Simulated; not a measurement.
Reactions of H7NOSSi2, SMILES `N[SiH](O)S[SiH3]`.

Gas-phase electronic energies from the program, PBE0-D4/def2-TZVP geometries. CCSD(T)/CBS is the MP2 limit (def2-TZVPP, def2-QZVPP) plus CCSD(T) − MP2 in def2-TZVPP, frozen cores. This one scheme is used for every species. Functionals use def2-TZVPP. Elements past krypton have def2 core potentials. For Ge, In outer-core shells are correlated without core-valence functions, which leaves a few kJ/mol of doubt a bond. Scalar relativity is left out up to krypton. Each species was taken in one conformer, which may not be the lowest.

```csv
reaction,PBE-D4 (kJ/mol)
`N[SiH](O)S[SiH3]` + `[OH][Al]([OH])[Cl]` → `[OH][Al]([Cl])[O][SiH3]` + `N[SiH](O)S`,-27
`N[SiH](O)S[SiH3]` + `OC(O)(O)O` → `OC(O)(O)O[SiH3]` + `N[SiH](O)S`,-4
`N[SiH](O)S[SiH3]` + `OC[SiH2]Cl` → `OC([SiH3])[SiH2]Cl` + `N[SiH](O)S`,70
`N[SiH](O)S[SiH3]` + `N[SiH2]S[SiH](N)F` → `N[Si@H](F)S[Si@@H](N)O` + `N[SiH2]S[SiH3]`,-8
`N[SiH](O)S[SiH3]` + `OBN[SiH3]` → `OBN([SiH3])[SiH3]` + `N[SiH](O)S`,24
`N[SiH](O)S[SiH3]` + `BN[SiH3]` → `BN([SiH3])[SiH3]` + `N[SiH](O)S`,33
`N[SiH](O)S[SiH3]` + `[OH][In]([OH])[OH]` → `[OH][In]([OH])[O][SiH3]` + `N[SiH](O)S`,-19
`N[SiH](O)S[SiH3]` + `C[CH2][Ge][NH2]` → `N[SiH2]S[SiH](N)O` + `C[CH2][GeH]`,16
`N[SiH](O)S[SiH3]` + `C=N` → `C=N[SiH](N)O` + `[SiH3]S`,30
```

Question: Give the CCSD(T)/CBS values in the same order. (Estimate.)

Answer: Computed: -43, -17, 71, -4, 15, 23, -37, 17, 25 kJ/mol.

Largest T1 diagnostic: 0.017, for `[OH][In]([OH])[OH]`.

Wall-clock times of runs on species here (5 to 14 atoms): PBE-D4/def2-TZVPP single point (23 runs), 0.7 to 39 s each on 2 to 4 threads, plus one NVIDIA H100 GPU for 3 of the runs; PBE0-D4/def2-TZVP vibrational analysis (16 runs), 11 s to 4.6 min each on 2 to 4 threads. They ran on various AMD EPYC, Arm Neoverse and Intel Xeon processors (where recorded). Some hosts and some GPUs were shared, and the program was a development build.
